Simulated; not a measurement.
A set of 12 reactions (redistribution), with CCSD(T)/CBS values in kJ/mol:

```
                                                                                       reaction     ΔE
                      `[CH3][InH][Cl]` + `CC[N](C)[AlH2]` → `CC[N](C)[InH][Cl]` + `[CH3][AlH2]`   63.2
                `[OH][SnH]([Cl])[Br]` + `C[O][Sn][Cl]` → `C[O][SnH]([OH])[Cl]` + `[Cl][Sn][Br]`    9.9
                        `C=C[SiH2][SiH2]F` + `O=C(S)[SeH]` → `F[SiH2][SeH]` + `C=C[SiH2]C(=O)S`  -93.7
                            `C[CH2][Zn][SH]` + `[F][Zn][Cl]` → `[SH][Zn][Cl]` + `C[CH2][Zn][F]`  -18.2
                    `[OH][SbH][SiH3]` + `[CH3][AlH][OH]` → `[CH3][AlH][SiH3]` + `[OH][SbH][OH]`  140.3
                          `O[SiH2]SC[SiH3]` + `OC[SiH](O)S` → `O[SiH2][SiH](O)S` + `OCSC[SiH3]`   88.1
                        `[OH][GaH][F]` + `[SiH3][O][GeH]` → `[OH][Ga]([F])[O][SiH3]` + `[GeH2]`   34.2
`[SiH3][SnH]([Cl])[Cl]` + `CO[SiH2]N[SiH2]Cl` → `C[O][SnH]([Cl])[Cl]` + `[SiH3][SiH2]N[SiH2]Cl`  120.5
     `CO[SiH](N)Cl` + `[NH2][Zr]([OH])([Cl])[Cl]` → `CO[SiH](N)O` + `[NH2][Zr]([Cl])([Cl])[Cl]`  -26.9
                          `[CH3][Bi]([CH3])[F]` + `C#CB(F)F` → `[CH3][Bi]([F])[F]` + `C#CB(C)F`   57.3
                               `C[O][SnH2][Se]C` + `O[AsH2]` → `C[Se][AsH2]` + `C[O][SnH2][OH]`   -8.5
                `[SiH3][SiH2]CS` + `[GeH3][S][GeH3]` → `[SiH3][SiH2][S][GeH3]` + `S[CH2][GeH3]`   -4.9
```

Calculated with an electronic-structure code (gas phase, PBE0-D4/def2-TZVP geometries, no zero-point term in ΔE). CCSD(T)/CBS adds triple-zeta CCSD(T) − MP2 to the extrapolated MP2 energy (def2 sets, frozen cores). This one scheme is used for every species. DFT in def2-TZVPP. B3LYP here is the variant with VWN-RPA as its local correlation; programs differ in this. Elements past krypton have def2 core potentials. For As, Bi, Br, Ga, Ge, In, Sb, Se, Sn, Zr outer-core shells are correlated without core-valence functions, which leaves a few kJ/mol of doubt a bond. Scalar relativity is left out up to krypton. Each species was taken in one conformer, which may not be the lowest.

Problem. Give the mean, mean absolute and largest difference (level minus CCSD(T)/CBS, kJ/mol) for: r2SCAN-D4, PBE0-D4, ωB97M-V, B2PLYP, r2SCAN, B3LYP, MP2/def2-TZVPP, CCSD/def2-TZVPP, HF/def2-QZVPP, MP2/def2-QZVPP, SCS-MP2/def2-QZVPP, HF/CBS(def2), MP2/CBS(def2), CCSD/CBS(def2). (Best estimate.)

Solution. The calculation gave: 
```tsv
level	mean	mean absolute	largest
r2SCAN-D4	0.7	4.0	9.1
PBE0-D4	0.7	4.0	11.7
ωB97M-V	2.6	4.0	8.4
B2PLYP	1.4	3.2	7.1
r2SCAN	0.6	4.3	9.2
B3LYP	1.0	5.7	9.7
MP2/def2-TZVPP	3.2	4.0	13.5
CCSD/def2-TZVPP	1.5	3.9	12.5
HF/def2-QZVPP	1.0	8.2	19.7
MP2/def2-QZVPP	2.3	3.0	8.8
SCS-MP2/def2-QZVPP	1.3	1.8	5.1
HF/CBS(def2)	1.0	8.2	19.6
MP2/CBS(def2)	1.9	3.1	9.3
CCSD/CBS(def2)	0.2	1.5	4.5
```

The largest T1 diagnostic in the set is 0.017, for `C[O][Sn][Cl]` (customary mark 0.02).

CCSD(T)/CBS is a level of theory with its own doubt, and the functionals carry their triple-zeta basis error, so these figures describe this set and don't rank the functionals.

Wall times of runs on species here (3 to 15 atoms): PBE0-D4/def2-TZVPP single point (48 runs), 0.55 to 17 s each on 2 to 4 threads, plus one NVIDIA H100 GPU for 3 of the runs; B97M-V/def2-TZVPP single point (37 runs), 1.7 to 27 s each on 2 to 4 threads; wB97M-V/def2-TZVPP single point (48 runs), 2 to 32 s each on 2 to 4 threads, plus one NVIDIA H100 GPU for 3 of the runs; PBE0-D4/def2-TZVP relaxation (48 runs), 2.7 s to 2.3 min each on 2 to 4 threads, plus one NVIDIA H100 GPU for 6 of the runs; CCSD(T)/def2-TZVPP single point (44 runs), 1.2 s to 8.8 min each on 2 to 4 threads, plus one NVIDIA H100 GPU for 6 of the runs; CCSD(T)/def2-QZVPP single point (2 runs), 6.5 s to 6.2 min each on 2 threads. They ran on various AMD EPYC, Arm Neoverse and Intel Xeon processors (where recorded). Some hosts and some GPUs were shared with other jobs. The program was a development build.
